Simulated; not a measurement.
Exchange energies: the exact (Fock) value of the Kohn-Sham orbitals and density-functional approximations, as 100 (|E| - |E exact|)/|E exact|, negative where the magnitude is too small. Species: Ne3+ [He] 2s2 2p3; Og [Rn] 5f14 6d10 7s2 7p6; Cu [Ar] 3d10 4s1. Method: non-relativistic Kohn-Sham, exchange-only PBE, spin-polarised, spherical densities, point nucleus; computed with a radial shooting solver on a logarithmic mesh with Libxc functionals. Every spin shell is full or empty, so the densities are truly spherical. Functionals are evaluated on that one density, not self-consistently.

\begin{tabular}{lrrr}
functional & Ne3+ & Og & Cu \\ \hline
exact (hartree) & -10.4744 & -645.688 & -65.4897 \\
LDA & -10.15 & -3.22 & -5.61 \\
PBE & -0.88 & -0.36 & +0.08 \\
PBEsol & -4.38 & -1.57 & -2.25 \\
revPBE & -0.11 & -0.30 & +0.30 \\
SOGGA & -4.47 & -1.57 & -2.27 \\
B86b & -0.15 & -0.07 & +0.60 \\
TPSS & +0.24 & -0.54 & +0.48 \\
revTPSS & -0.23 & -0.90 & -0.27 \\
SCAN & +0.04 & -0.09 & +0.60 \\
MS2 & +0.22 & -0.72 & +0.10 \\
Tao-Mo & +0.08 & -0.85 & -0.09 \\
\end{tabular}

Timing: 3 timed runs behind this needed 0.07 to 0.34 s of wall time each, on one thread (processor not recorded).
